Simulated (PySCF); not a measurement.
# Highest orbital energy against ionisation energy along the 6p block

Calculated with PySCF 2.14, no spin-orbit coupling. Each cell gives −ε(HOMO) / ΔSCF in eV; NIST values include spin-orbit coupling, (s) semi-empirical, (t) theoretical.

| species | UHF | LDA | PBE | PBE0 | r2SCAN | NIST (lowest levels) |
| --- | --- | --- | --- | --- | --- | --- |
| Tl (aug-cc-pVDZ-PP with ECP60MDF, ECP) | 5.217 / 4.999 | 2.760 / 5.577 | 2.684 / 5.413 | 3.422 / 5.427 | 2.900 / 5.486 | 6.108 |
| Pb (aug-cc-pVDZ-PP with ECP60MDF, ECP) | 6.932 / 6.574 | 4.007 / 7.171 | 3.917 / 6.984 | 4.793 / 7.020 | 4.200 / 7.100 | 7.417 |
| Bi (aug-cc-pVDZ-PP with ECP60MDF, ECP) | 8.685 / 8.232 | 5.292 / 8.778 | 5.198 / 8.586 | 6.210 / 8.658 | 5.567 / 8.782 | 7.286 |
| Po (aug-cc-pVDZ-PP with ECP60MDF, ECP) | 7.835 / 7.237 | 5.082 / 8.588 | 4.901 / 8.275 | 5.851 / 8.258 | 5.098 / 8.225 | 8.418 |
| At (aug-cc-pVDZ-PP with ECP60MDF, ECP) | 9.718 / 9.027 | 6.490 / 10.292 | 6.309 / 9.981 | 7.386 / 9.997 | 6.565 / 9.968 | 9.318 |
| Rn (aug-cc-pVDZ-PP with ECP60MDF, ECP) | 11.654 / 10.891 | 7.926 / 12.011 | 7.754 / 11.710 | 8.963 / 11.771 | 8.100 / 11.787 | 10.748 |

**Question.** How far is −ε(HOMO) from ΔSCF on average for each method, and why?

**Answer.** UHF 0.51 eV; LDA -3.48 eV; PBE -3.36 eV; PBE0 -2.42 eV; r2SCAN -3.15 eV. Hartree-Fock orbital energies lack relaxation and so exceed the ΔSCF value; semilocal functionals have convex E(N) from self-interaction, so their HOMO lies far too high; exact exchange moves hybrids part of the way back.

Cost: 10 of the runs behind this (PySCF) needed 0.07 to 0.48 s of wall time each (median 0.2 s), on one thread of various AMD EPYC and Arm Neoverse processors. The hosts were shared, so the times are rough. Work shared with other runs, such as the integrals, isn't counted.
